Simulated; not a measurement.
Born–Oppenheimer molecular dynamics of CH9BN2S (14 atoms, charge 0, multiplicity 1). It starts at the highest image of a converged band. Of that band: The profile has 2 maxima (images 3, 6) with wells between them (image 5): this band takes more than one step, which may be the mechanism or a detour left from its start path. A vibrational analysis at the climbing image gives one clearly imaginary mode, 620i cm⁻¹: a first-order saddle point.

Level of theory: RKS PBE/def2-SVP.

| Item | Value |
| --- | --- |
| ensemble | NVE (velocity Verlet) |
| time step | 0.5 fs |
| steps asked | 200 |
| starting velocities drawn for | 100 K |
| seed | 4878 |

First frame:

```xyz
14
Properties=species:S:1:pos:R:3
B -0.122 0.136 0.027
N -0.125 0.028 1.592
H -0.927 -0.463 2.009
H 0.747 -0.337 1.997
C 1.298 0.140 -0.675
H 1.716 -0.893 -0.707
H 1.236 0.501 -1.721
H 2.034 0.785 -0.154
N -1.285 -0.389 -0.614
H -2.205 -0.357 -0.172
H -1.364 -0.291 -1.628
S -0.385 2.648 0.591
H -1.746 2.575 0.617
H -0.223 1.227 1.651
```

**Question.** How far do the bonds stretch over the last three quarters of this one trajectory? (Pairs bonded in most of those frames.)

**Answer.** 
```csv
bond,mean (Å),spread (Å),shortest,longest
B1–N2,1.708,0.044,1.62,1.79
B1–C5,1.611,0.015,1.59,1.66
B1–N9,1.496,0.014,1.46,1.52
B1–S12,2.049,0.204,1.82,2.47
N2–H3,1.032,0.009,1.02,1.05
N2–H4,1.031,0.017,1.00,1.06
N2–H14,1.040,0.029,0.99,1.10
C5–H6,1.115,0.009,1.10,1.13
C5–H7,1.111,0.011,1.09,1.13
C5–H8,1.111,0.006,1.10,1.13
N9–H10,1.027,0.012,1.01,1.04
N9–H11,1.026,0.012,1.01,1.05
S12–H13,1.364,0.003,1.36,1.37
```

Pairs bonded in part of these frames only: B1–S12 87 %.

Mean temperature of the second half: 259 K. The conserved energy stayed within 0.097 meV per atom of its start (net change 0.016 meV per atom), so the integration is sound. The kinetic energy rose, since the run started high on the potential surface and went downhill. A run of 0.1 ps of so small a system gives no equilibrium averages. The orbitals stay closed-shell, which can raise the energy where a bond breaks towards radicals; this wasn't checked here.

The run took 2.2 min on 4 threads of Intel(R) Xeon(R) 6975P-C (Granite Rapids), on a shared host, peak memory 0.18 GiB.
